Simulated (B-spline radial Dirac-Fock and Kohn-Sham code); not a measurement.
Ionisation of each subshell: Cf

System: atomic californium, configuration [Rn] 5f8 6d2 7s2 (not the ground configuration); nuclear rms radius 5.8435 fm (A = 251).

Level of theory: Dirac-Fock ΔSCF + Breit + QED; an atomic code on a B-spline grid. The model has no electron correlation. Energies are counted from the vacuum level.

All terms are in eV, carry their sign (relaxation lowers the binding energy) and add up to the binding energy; ⟨r⟩ is the mean radius of the orbital in the initial state.

| subshell | −ε (Koopmans) | relaxation | Gaunt | retardation | QED | binding energy | ⟨r⟩ (bohr) |
| --- | --- | --- | --- | --- | --- | --- | --- |
| K | 135986.1 | -113.50 | -664.71 | 64.74 | -321.63 | 134951.0 | 0.012 |
| L1 | 26237.5 | -68.96 | -83.71 | 6.68 | -55.52 | 26036.0 | 0.051 |
| L2 | 25333.2 | -75.31 | -140.29 | 12.61 | -6.16 | 25124.1 | 0.041 |
| L3 | 20062.0 | -67.83 | -85.66 | 21.18 | -7.65 | 19922.1 | 0.052 |
| M1 | 6855.0 | -40.58 | -17.06 | 1.41 | -13.02 | 6785.7 | 0.133 |
| M2 | 6442.0 | -42.38 | -28.34 | 2.03 | -1.84 | 6371.5 | 0.125 |
| M3 | 5196.1 | -38.24 | -16.77 | 4.38 | -2.11 | 5143.3 | 0.145 |
| M4 | 4555.9 | -42.23 | -12.59 | 1.27 | 0.86 | 4503.2 | 0.125 |
| M5 | 4314.6 | -40.92 | -8.88 | 1.38 | 0.28 | 4266.4 | 0.130 |
| N1 | 1866.2 | -20.76 | -4.06 | 0.34 | -3.53 | 1838.2 | 0.289 |
| N2 | 1675.0 | -21.02 | -6.84 | 0.46 | -0.41 | 1647.2 | 0.286 |
| N3 | 1335.9 | -18.85 | -3.62 | 1.08 | -0.50 | 1314.0 | 0.323 |
| N4 | 1034.1 | -19.27 | -2.16 | 0.18 | 0.27 | 1013.1 | 0.317 |
| N5 | 972.9 | -18.65 | -1.25 | 0.22 | 0.12 | 953.3 | 0.328 |
| N6 | 574.9 | -19.81 | -0.02 | -0.11 | 0.26 | 555.3 | 0.313 |
| N7 | 558.4 | -19.47 | 0.40 | -0.10 | 0.20 | 539.4 | 0.318 |
| O1 | 450.2 | -9.94 | -0.92 | 0.07 | -0.91 | 438.5 | 0.593 |
| O2 | 370.1 | -9.64 | -1.53 | 0.09 | -0.07 | 359.0 | 0.613 |
| O3 | 284.4 | -8.42 | -0.71 | 0.25 | -0.09 | 275.5 | 0.689 |
| O4 | 164.1 | -7.60 | -0.26 | 0.01 | 0.09 | 156.3 | 0.758 |
| O5 | 150.9 | -7.24 | -0.07 | 0.02 | 0.05 | 143.7 | 0.785 |
| O6,7 | 20.64 | -4.87 | 0.17 | -0.03 | 0.05 | 15.95 | 1.102 |
| P1 | 75.60 | -3.33 | -0.16 | 0.01 | -0.18 | 71.94 | 1.299 |
| P2 | 48.83 | -2.99 | -0.24 | 0.01 | 0.00 | 45.60 | 1.429 |
| P3 | 33.26 | -2.26 | -0.08 | 0.04 | 0.00 | 30.95 | 1.674 |
| P4,5 | 5.92 | -0.82 | 0.01 | 0.00 | 0.02 | 5.13 | 2.852 |
| Q1 | 6.59 | -0.33 | -0.01 | 0.00 | -0.02 | 6.23 | 3.787 |

For the deepest level, K (1s), the Breit terms make up -0.445 % of the binding energy, QED -0.238 % and orbital relaxation -0.084 %.

Values without a named source are computed, but for edge energies of neutral atoms, which are taken from tables.
